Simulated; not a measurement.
Al2BBrClH3 (`[AlH2][BH][Al]([Cl])[Br]`). The species carries charge 0 and has multiplicity 1.

Z-matrix (Å, degrees):
```
Al
B 1 2.102
H 1 1.591 2 119.9
H 1 1.590 2 120.1 3 -178.0
Al 2 2.092 1 126.1 3 89.8
H 2 1.203 1 118.9 3 -91.1
Br 5 2.256 2 120.0 1 87.7
Cl 5 2.095 2 122.1 1 -88.7
```

(1) List the harmonic frequencies (cm⁻¹, unscaled) at PBE0-D4/def2-TZVP. (Estimate.)

(2) Is this a minimum?

(3) Give the ideal-gas thermochemistry at 298.15 K and 1 bar (rigid rotor, harmonic oscillator; point group C1, symmetry number 1).

Answers

(1) Computed: 31, 62, 88, 122, 190, 198, 321, 327, 468, 540, 562, 646, 669, 736, 771, 1903, 1912, 2579.

(2) Yes, all 18 modes are real.

(3) Zero-point energy 72.5 kJ/mol; H(298) − E = 98.5 kJ/mol; entropy 414.9 J/(mol·K), of which translation 173.8, rotation 128.3, vibration 112.8; G(298) − E = -25.2 kJ/mol. Modes under 100 cm⁻¹ are hindered rotations or soft bends, so the harmonic entropy is rough.

Wall-clock times of runs on this molecule (8 atoms): PBE0-D4/def2-TZVP relaxation, 28 s; PBE0-D4/def2-TZVP vibrational analysis, 93 s. They ran on 4 threads (processor not recorded). The program was a development build.
